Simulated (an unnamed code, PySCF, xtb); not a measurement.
Reaction 2 R1 + R2 → P1, each structure at its B3LYP-D3(BJ)/def2-TZVP stationary point, reached from a drawn start (curvature not checked).
R1, H2O (SMILES O) (charge 0, multiplicity 1, Z-matrix in Å and degrees):
```
O
H 1 0.9627
H 1 0.9627 2 105.24
```
R2, CH2O3 (SMILES O=C(O)O) (charge 0, multiplicity 1):
```xyz
6

O      1.1083    -0.6205     0.0439
C     -0.0040     0.1222    -0.0110
O     -0.0428     1.3192    -0.1187
O     -1.0658    -0.6884     0.0739
H      1.8546    -0.0084    -0.0195
H     -1.8503    -0.1241     0.0315
```
P1, CH6O5 (SMILES O.O.O=C(O)O) (charge 0, multiplicity 1, Z-matrix in Å and degrees):
```
O
H 1 1.0059
C 1 1.3220 2 106.96
O 3 1.2111 1 126.21 2 -0.20
O 3 1.3434 4 123.87 1 179.30
H 5 0.9673 3 106.51 4 1.21
O 2 1.6514 1 163.34 3 49.28
H 7 0.9682 2 94.08 1 -52.88
H 7 0.9743 8 105.66 2 -97.09
O 9 1.9489 7 145.45 8 100.87
H 10 0.9623 9 134.30 7 -132.58
H 10 0.9661 11 106.44 9 -126.34
```

| level | reaction energy (kcal/mol) | minus MP2/CBS(aug-cc-pVTZ, aug-cc-pVQZ) + ΔCCSD(T)/aug-cc-pVDZ |
|---|---|---|
| GFN2-xTB | -16.51 | 0.39 |
| revPBE-D4/def2-TZVPPD | -15.81 | 1.10 |
| B97M-V/def2-TZVPPD | -16.49 | 0.41 |
| B3LYP-D4/def2-TZVPPD | -16.90 | 0.01 |
| PBE0-D3(BJ)/def2-TZVPPD | -17.62 | -0.71 |
| BHLYP/def2-TZVPPD | -14.91 | 1.99 |
| BHLYP-D3(BJ)/def2-TZVPPD | -17.25 | -0.34 |
| CAM-B3LYP-D3(BJ)/def2-TZVPPD | -18.12 | -1.22 |
| wB97X-V/def2-TZVPPD | -16.70 | 0.21 |
| wB97M-V/def2-TZVPPD | -16.75 | 0.16 |
| B2PLYP/def2-TZVPPD | -15.22 | 1.68 |
| B2PLYP-D4/def2-TZVPPD | -16.60 | 0.30 |
| MP2/aug-cc-pVDZ | -17.60 | -0.69 |
| MP2/aug-cc-pVQZ | -16.94 | -0.03 |
| MP2/CBS(aug-cc-pVTZ, aug-cc-pVQZ) | -16.84 | 0.06 |
| SCS-MP2/aug-cc-pVDZ | -15.76 | 1.15 |
| SCS-MP2/aug-cc-pVTZ | -15.35 | 1.55 |
| CCSD/aug-cc-pVDZ | -16.28 | 0.62 |
| CCSD(T)/aug-cc-pVDZ | -17.66 | -0.75 |
| MP2/CBS(aug-cc-pVTZ, aug-cc-pVQZ) + ΔCCSD(T)/aug-cc-pVDZ | -16.91 | 0.00 |

 The comparison column counts from a level with limits of its own.

P less R. No zero-point or thermal terms. One arrangement of each flexible species, with no search for the lowest. No counterpoise correction.

Cores are frozen in the correlated methods. CBS: X⁻³ extrapolation of the correlation energy, Hartree–Fock from the larger set.

Run with the unnamed code (Gaussian basis) for Hartree–Fock, density functionals and correlated methods; PySCF for the D3/D4 terms; xtb for the GFN methods. All values are computed, each at the level named.

The unnamed code is a program for electronic structure.
